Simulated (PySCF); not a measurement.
## Calculated NMR parameters of FC(F)[C@]12CO[C@H](C1)C2

```
Formula                               : C6H8F2O
SMILES                                : FC(F)[C@]12CO[C@H](C1)C2
Point group of the computed structure : Cs
Degrees of unsaturation               : 2
Carbon signals                        : 5
Proton signals                        : 5
```

Structure with atom numbers: `[F:1][CH:2]([F:3])[C@:4]12[CH2:5][O:6][C@H:7]([CH2:8]1)[CH2:9]2`. Hydrogens are named by the atom that carries them. Ha(C8), Ha(C9) are cis to O6 on the ring; Hb(C8), Hb(C9) are trans to O6 on the ring.

PySCF 2.14 calculation with geometry: GFN2-xTB and σ from GIAO-PBE0/pcSseg-1; equivalent nuclei averaged, no solvent model, non-relativistic, a single conformation.

Shifts are taken against calculated references (same method and geometry level): ¹H (σref 31.72), ¹³C (σref 186.93) vs TMS; ¹⁹F (σref 170.95) vs CFCl3; ¹⁷O (σref 336.08) vs H2O.

```tsv
carbon	δC, type	δH (multiplicity)	HMBC from (2–3 bonds)	span of the C tensor (ppm)
C2	123.0, CH	6.47 (m)	H(C5), Ha(C8)/Ha(C9), Hb(C8)/Hb(C9)	26
C4	52.5, C	–	H(C2), H(C7), H(C5), Ha(C8)/Ha(C9), Hb(C8)/Hb(C9)	52
C5	69.3, CH2	4.07 (s)	H(C2), H(C7), Ha(C8)/Ha(C9), Hb(C8)/Hb(C9)	47
C7	79.7, CH	4.40 (m)	H(C5), Ha(C8)/Ha(C9), Hb(C8)/Hb(C9)	69
C8/C9	42.8, CH2	Hb(C8) 1.61 (m); Ha(C8) 1.62 (m)	H(C2), H(C7), H(C5), Ha(C8)/Ha(C9), Hb(C8)/Hb(C9)	32
```

Other nuclei:
```tsv
atoms	nucleus	environment	δ (ppm)	σ (ppm)
F1/F3	¹⁹F	fluorine of a CF2 group	-148.0	318.9
O6	¹⁷O	ether oxygen	43.0	293.1
```

Carbon types of the structure: 1 × C, 2 × CH, 3 × CH2, which accounts for all hydrogens. δC 123.0: sp3 CH bonded to 2 F; 2 electronegative neighbours deshield it. δC 79.7: sp3 CH bonded to O; the inductive effect lowers its shielding. δC 69.3: sp3 CH2 bonded to O; deshielded by the electronegative neighbour. δC 42.8: sp3 CH2 in a ring; aliphatic region, no heteroatom directly attached. δH 6.47: hydrogen on an sp3 CH bonded to 2 F; its carbon carries F, which withdraws density.

Splittings by ¹⁹F in the carbon and heteronuclear signals aren't shown, as no couplings were computed. Shifts are as computed. Against solution values, carbons near 30 ppm lie about +3 ppm off and those near 130 ppm about +5 ppm. Of 1211 compounds with measured shifts, 218 miss one by over three times the rms of a fit or turn the order of signals round; such compounds aren't used in these exercises. Unscaled 19F shifts against computed CFCl3 carry errors that often reach 10 to 50 ppm. Experimental scales use liquid or dissolved standards, which lie at an offset from isolated H2O (liquid H2O: subtract about 36 ppm). Multiplicities follow the n + 1 count of equivalent neighbours, as no J values were calculated; m marks all less simple cases, F and P coupling included.

The PBE0/pcSseg-1 NMR shielding run behind this (17 atoms in its input) took 65 s of wall time on one thread of Arm Neoverse N1, with a peak memory of 0.77 GiB. The host was shared with other jobs, which can slow a run.
